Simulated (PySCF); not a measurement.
ScF₃, SMILES [F][Sc]([F])[F]. Heavy atoms are numbered as in [Sc:1]([F:2])([F:3])[F:4].

Geometry optimised at B3LYP-D3(BJ)/def2-SVP. The isomer is the one that the SMILES or the coordinates give; other isomers of the formula were not compared.

Calculation: HF/def2-TZVPD in PySCF.

Mulliken values depend strongly on the basis, most of all with diffuse functions as here. ESP charges are fitted to the potential on shells at 1.4 to 2.0 van der Waals radii. Atomic charges (e), one atom of each kind:

```
atom  ESP fit         IAO  Mulliken  meta-Löwdin
----  -------  ----------  --------  -----------
Sc1      1.87  (withheld)      2.15         1.95
F2      -0.62  (withheld)     -0.72        -0.65
```

Some entries are withheld; supply them. (Estimate from the structure and the level; the computed values follow.)


- Sc1, IAO: 1.95
- F2, IAO: -0.65
